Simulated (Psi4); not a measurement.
Psi4 was given this input:
```
memory 2 GB

molecule mol {
1 2
  Si    1.713852   -0.427557   -0.492838
  N     0.475350   -1.548254   -0.017183
  Si   -1.175647   -1.325423    0.473383
  N    -1.513695    0.377624    0.435281
  Si   -0.538205    1.752980    0.019455
  N     1.038346    1.170630   -0.418097
  H     2.062800   -0.705453   -1.887423
  H     2.796093   -0.506702    0.490192
  H     0.771271   -2.512096   -0.027880
  H    -2.033168   -1.978210   -0.517770
  H    -1.299875   -1.779460    1.859844
  H    -2.456024    0.612708    0.706258
  H    -0.396279    2.584287    1.216386
  H    -1.129572    2.385537   -1.161229
  H     1.684753    1.899389   -0.678378
}

set basis 3-21g
set reference uks

energy('svwn')
print_variables()
```

Task: What does this run give for the <S^2>, total energy, number of basis functions, nuclear repulsion energy?

Result: 
The <S^2> is 0.751, the total energy comes out as -1029.0104 Eh and the number of basis functions is 84. The nuclear repulsion energy is 470.4939 Eh.

These values belong to the state on which the SCF converged, which isn't shown to be the lowest.

Task: Roughly what does it cost on one core?

Result: about 27 core-seconds (a rough figure).
